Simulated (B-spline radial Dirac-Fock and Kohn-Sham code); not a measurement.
Characteristic X-ray lines: Fm¹⁷⁺

System: Fm¹⁷⁺ in the configuration [Xe] 4f14 5d10 5f3 6s2.

These are calculated numbers from a B-spline atomic structure program; the model is Dirac-Fock (average of configuration) total-energy differences with a finite nucleus, the Breit interaction including its frequency dependence, and self-energy and vacuum-polarisation corrections. A line energy is the difference of two single-hole energies; the list is a selection of electric-dipole transitions between resolved j subshells. Correlation energy is missing from these numbers.

```
 line  energy (keV)  wavelength (Å)
 K-N3       140.540        0.088220
 K-N2       140.164        0.088457
 K-M3       136.503        0.090829
 K-M2       135.133        0.091750
 K-L3       121.052         0.10242
 K-L2       115.278         0.10755
L1-O3        27.332         0.45362
L2-O4        26.519         0.46753
L1-N3        26.206         0.47311
L1-N2        25.830         0.48001
L2-N4        25.575         0.48480
L2-N1        24.686         0.50224
L1-M3        22.169         0.55927
L2-M4        21.885         0.56652
L1-M2        20.799         0.59612
L3-O5        20.761         0.59720
L3-O1        20.427         0.60696
L3-N5        19.867         0.62406
L3-N4        19.800         0.62617
L2-M1        19.425         0.63829
L3-N1        18.912         0.65559
L3-M5        16.371         0.75733
L3-M4        16.111         0.76956
L3-M1        13.650         0.90829
M3-N5        4.4167          2.8072
M4-N6        4.1697          2.9735
M5-N7        3.9275          3.1569
M5-N6        3.9094          3.1714
M5-N3        3.1166          3.9782
M4-N2        3.0005          4.1321
```
